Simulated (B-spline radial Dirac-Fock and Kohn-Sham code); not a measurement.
Electron momentum distribution of Pa⁷⁴⁺: Compton profiles

System: Pa⁷⁴⁺, 1s2 2s2 2p6 3s2 3p5.

Calculated with a radial B-spline solver, using the impulse approximation on relativistic Hartree-Fock (Dirac-Fock) wave functions, averaged over the configuration. pz is in atomic units of momentum; subshell profiles are per electron, for a selection of subshells; open shells are spread over both j values by their weights.

```csv
pz,J total,J 1s1/2,J 2s1/2,J 2p1/2,J 3p3/2
0,0.4311,0.00756,0.0267,0.0129,0.0346
0.71,0.4302,0.00755,0.0267,0.0129,0.0346
0.98,0.4294,0.00755,0.0266,0.0129,0.0346
1.4,0.4277,0.00755,0.0266,0.0129,0.0346
1.9,0.4248,0.00755,0.0264,0.0129,0.0346
2.6,0.4194,0.00754,0.0262,0.0129,0.0345
3.6,0.4088,0.00753,0.0257,0.0129,0.0342
5,0.3889,0.00750,0.0248,0.0129,0.0334
7,0.3519,0.00745,0.0231,0.0128,0.0308
9.7,0.2931,0.00736,0.0202,0.0127,0.0247
13,0.2238,0.00721,0.0163,0.0124,0.0156
19,0.1401,0.00684,0.00961,0.0113,0.00452
26,0.09400,0.00630,0.00431,0.00923,0.00189
36,0.05668,0.00540,0.00127,0.00601,0.00170
49,0.02924,0.00421,0.000664,0.00300,0.000876
```

J(0) = 0.4311. The 3p3/2 subshell gives the largest part, 27 %.

Mean momentum ⟨p⟩ by subshell (a.u.): 1s1/2 109, 2s1/2 39.2, 2p1/2 50.7, 2p3/2 41.3, 3s1/2 21.1, 3p1/2 24.9, 3p3/2 22.2.
